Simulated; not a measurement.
A nucleus of charge 99.6 with 99 electrons, configuration [Rn] 5f11 7s2. All-electron calculation, scalar-relativistic Kohn-Sham, PBEsol, spin-polarised, spherical densities, finite nucleus; open shells are filled with parallel spins first (spin-orbit coupling, left out, can overturn this in heavy ions); Fermi nuclear charge, rms radius 5.85 fm (estimated from 0.836 A^(1/3) + 0.57 fm). Program: a radial shooting solver on a logarithmic mesh with Libxc functionals.

Normalised radial functions P(r) = r R(r), r in bohr:

```
   r/bohr * 6p up, o 7s down (the largest magnitude, 0.888, reaches the edge; | marks zero, & curves that meet)
 0.002907                             *o
 0.003972                             |&
 0.005469                             |&
 0.007532                             |o*
  0.01037                             |o *
  0.01417                             o   *
  0.01951                            o|    *
  0.02687                           o |    *
  0.03701                           o |   *
  0.05056                            o|*
  0.06963                         *   | o
  0.09589                      *      |  o
    0.132                         *   |o
   0.1804                          o  |    *
   0.2484                          o  |         *
   0.3421                             * o
   0.4711               *             |     o
   0.6437                   *         o
   0.8864                     o       |          *
    1.221                      o      |                          *
    1.681                             |   o                     *
    2.297                             |              &
    3.163                             |    *             o
    4.355                             |*            o
    5.998                             *     o
    8.194                             * o
    11.28                             &
```

6p up: eigenvalue -31.803 eV, 4 radial nodes at r = 0.0535, 0.152, 0.345, 0.765 bohr, <r> = 1.59 bohr, 90 % of the charge inside 2.30 bohr. 7s down: eigenvalue -7.985 eV, 6 radial nodes at r = 0.0132, 0.0555, 0.143, 0.311, 0.650, 1.50 bohr, <r> = 3.50 bohr, 90 % of the charge inside 5.10 bohr.

The run behind this took 0.39 s (wall time) on one thread (processor not recorded).
